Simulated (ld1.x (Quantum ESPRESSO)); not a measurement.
Values are calculated unless marked as measured or tabulated.
Hardness and transferability of assorted potentials

Generated with ld1.x 7.5 (TM, RRKJ, ultrasoft, PAW), atompaw 4.2 or ONCVPSP 4.0.1. The cutoff is in Ry: for ld1.x and atompaw files where the sum of valence levels is converged to 10 mRy in a Bessel basis, for ONCV files where the hardest occupied wave has 1 mHa per electron of residual kinetic energy. The error is the largest all-electron minus pseudo excitation energy over each file’s own test configurations (ionisations up to +4, promotions, holes and added fractions of an electron), all of which were solved. The labels leave out finer settings (local radius, basis sizes, second energies), which also bear on the numbers. Spin-polarised tests are not counted. The rows are a selection from randomly drawn settings: files with unsolved tests, undetermined cutoffs or missed reference levels are left out.

| element | potential | cutoff (Ry) | largest error (meV) | bound ghosts |
| --- | --- | --- | --- | --- |
| Be | RRKJ, PBE, scalar-relativistic, rc 2.36/2.84 (sp), local smoothed, core correction yes, reference 2s1.75 2p0.25 | 12 | -51 | none |
| Au | TM, PBE, fully relativistic, rc 2.25/2.70/2.30 (spd), local s, core correction yes, reference 5d10 6s0 6p0 | 40 | -1017 | none |
| Hg | TM, PBEsol, scalar-relativistic, rc 1.95/2.80/2.20 (spd), local p, core correction yes, reference 5d10 6s2 6p0 | 45 | -923 | none |
| Bi | TM semilocal, PBE, scalar-relativistic, rc 1.45/1.85/1.60 (spd), local d, core correction yes, reference 5d10 6s2 6p2 | 70 | -64 | none |
| Fr | RRKJ, PBE, scalar-relativistic, rc 2.90/2.75/4.20 (spd), local smoothed, core correction yes, reference 6s2 6p6 6d0 7s0 7p0 | 18 | +82 | none |
| U | TM semilocal, PBE, scalar-relativistic, rc 3.30/3.95/3.70/1.05 (spdf), local d, core correction yes, reference 5f3 6d1 7s1.75 7p0.25 | 160 | -366 | none |

(1) Fill in the row for P: RRKJ, LDA (PZ), scalar-relativistic, rc 1.50/1.55/1.45 (spd), local s, core correction no, reference 3s1 3p4.

(2) Fill in the row for Mn: ultrasoft, PBE, scalar-relativistic, rc 3.00/3.05/2.15 (spd), local smoothed, core correction yes, reference 3d5.5 4s1.5 4p0.

(3) Fill in the row for At: TM, PBE, scalar-relativistic, rc 1.72/1.96 (sp), local p, core correction no, reference 6s2 6p5.

Results:

(1) cutoff 30 Ry, largest error +469 meV, bound ghosts: none.

(2) cutoff 21 Ry, largest error -39 meV, bound ghosts: none.

(3) cutoff 30 Ry, largest error -57 meV, bound ghosts: none.

Cost: 9 timed runs behind this needed 0.75 to 3.4 s of wall time each (median 1.7 s), on one thread (processor not recorded).
